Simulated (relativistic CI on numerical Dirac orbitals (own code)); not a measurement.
# No30+: q coefficients and field-shift factors

Calculated at this level of theory: Dirac-Coulomb-Breit CI, orbitals from a KLI potential per configuration, derivatives by finite differences, unscaled Slater integrals, QED left out (own radial code, finite nucleus).

Configuration list (outside the closed core [Kr] 4d10 4f14 5s2): 5p⁶5d⁴, 5p⁶5d³5f, 5p⁵5d⁵, 5p⁶5d²5f², 5p⁶5d²6s². Levels of other configurations are missing.

With x = (α/α₀)² − 1 an excitation energy changes as ω = ω₀ + qx; K = 2q/ω₀ is the relative enhancement. Terms are leading LS components, so labels can repeat. The field-shift factor is F = δν/δ⟨r²⟩ for the transition from the lowest level.

Lowest level 5p⁶5d⁴ ³P0.

```
     Level  ω₀ (cm⁻¹)  q (cm⁻¹)     K  F (GHz/fm²)
5p⁶5d⁴ ⁵D1     151981    175600  2.31         33.1
5p⁶5d⁴ ³F4     184225    175000   1.9         34.6
5p⁶5d⁴ ⁵D2     188039    181700  1.93         35.8
5p⁶5d⁴ ³F3     196158    179400  1.83         35.9
5p⁶5d⁴ ⁵D0     324705    349900  2.16         67.2
5p⁶5d⁴ ⁵D2     326203    344500  2.11         66.4
5p⁶5d⁴ ³H4     335047    351300   2.1         67.8
5p⁶5d⁴ ⁵D3     337505    351000  2.08         67.9
5p⁶5d⁴ ³H5     350352    349100  1.99         68.2
5p⁶5d⁴ ³D1     357198    353000  1.98         69.2
5p⁶5d⁴ ¹I6     360048    349400  1.94         68.7
5p⁶5d⁴ ³F3     366282    347500   1.9         68.8
5p⁶5d⁴ ³G4     370019    351000   1.9         69.5
```

At this charge energies of transitions that change n are usually good to better than 1 %, and those within a shell (Δn = 0) to a few per cent. Terms inside the open d or f shell come out 10 to 20 % too wide with unscaled integrals.
